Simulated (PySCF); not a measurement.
Two species compared at the same levels of theory.

First species: Ga(OMe2)Et3, C8H21GaO.
Cartesian coordinates in Å at the PBE0-D3(BJ)/def2-SVP level; atoms count from 1:
```
atom  x, y, z in Å
Ga1    0.1046   -0.1297   -0.5592
O2     0.0374   -0.1770    1.6418
C3     0.9214   -1.0325    2.3288
C4    -1.1854    0.0351    2.3081
H5     1.8487   -1.0864    1.7463
H6     0.4929   -2.0448    2.4318
H7     1.1428   -0.6277    3.3310
H8    -1.7260   -0.9157    2.4578
H9    -1.0092    0.5106    3.2882
H10   -1.7904    0.7029    1.6835
C11    2.0906   -0.0031   -0.7545
C12    2.4941    0.4706   -2.1509
H13    2.5668   -0.9769   -0.5424
H14    2.4801    0.7017    0.0020
H15    3.5872    0.5660   -2.2735
H16    2.1474   -0.2225   -2.9359
H17    2.0600    1.4567   -2.3875
C18   -0.9024    1.5763   -0.8054
C19   -0.2468    2.7842   -0.1427
H20   -1.9521    1.4701   -0.4775
H21   -0.9696    1.7386   -1.8972
H22   -0.7845    3.7293   -0.3340
H23   -0.1836    2.6674    0.9525
H24    0.7882    2.9251   -0.4952
C25   -0.7960   -1.8729   -0.9294
C26   -2.3190   -1.8652   -0.8426
H27   -0.3726   -2.6428   -0.2586
H28   -0.4787   -2.1829   -1.9421
H29   -2.7723   -2.8407   -1.0924
H30   -2.6741   -1.6027    0.1684
H31   -2.7610   -1.1217   -1.5259
```

Second species: chlorogermylene, ClGeH (singlet state).
Z-matrix (Å and degrees, PBE0-D3(BJ)/def2-SVP geometry), rows numbered from 1:
```
Cl
Ge  1  2.1929
H   2  1.6037  1   94.28
```

Levels: PBE0/def2-SVPD for HOMO energy, LUMO energy, HOMO–LUMO gap and static isotropic polarisability; TDDFT PBE0/def2-SVPD for lowest singlet excitation; TDA PBE0/def2-SVPD for lowest triplet excitation (Tamm–Dancoff). Geometries: PBE0-D3(BJ)/def2-SVP. All species are isolated and taken at one optimised geometry, non-relativistic unless stated; the electronic structure was computed with PySCF and density fitting.

Question: Which has the higher static isotropic polarisability?

Answer: The first: 134.1 au against 48.6 au, a difference of 85.5 au.

Question: Which of the two has the higher HOMO–LUMO gap, and by how much?

Answer: The first: 6.52 eV against 4.09 eV, a difference of 2.43 eV.

Question: Which has the higher HOMO energy?

Answer: The first: -6.35 eV against -7.23 eV, a difference of 0.88 eV.

Question: Which of the two has the higher LUMO energy, and by how much?

Answer: The first: 0.17 eV against -3.14 eV, a difference of 3.31 eV.

Question: Which of the two has the higher T1 energy, and by how much?

Answer: The first: 5.49 eV against 1.72 eV, a difference of 3.77 eV.

Question: Which has the higher S1 energy?

Answer: The first: 5.60 eV against 2.72 eV, a difference of 2.88 eV.

On the first: The polarisability is 19.88 Å³ as a volume (1 au = 0.148185 Å³), or 1.24 au for each of the 108 electrons. In wavenumbers S1 is 45200 cm⁻¹ (1 eV = 8065.54 cm⁻¹). Relativistic effects, spin–orbit coupling among them, are left out although an element past zinc is present.

On the second: S1 lies 1.37 eV below the HOMO–LUMO gap; its leading configuration is HOMO→LUMO, weight 0.99. 1 of the 10 computed singlets lies in the visible range (750 to 380 nm, 1.65 to 3.26 eV), with an oscillator strength of 0.010. The calculation is non-relativistic and has no spin–orbit coupling, an omission that weighs most on germanium.

One conformer stands for the species.

Run times: of two timed runs behind this (TDDFT PBE0/def2-SVPD; inputs of 3 to 31 atoms), the shorter took 11 s of wall time and the longer 1.8 min, on 1 to 2 threads of Intel Xeon 6975P-C or Intel Xeon Platinum 8259CL. The hosts were shared, so the times are rough.
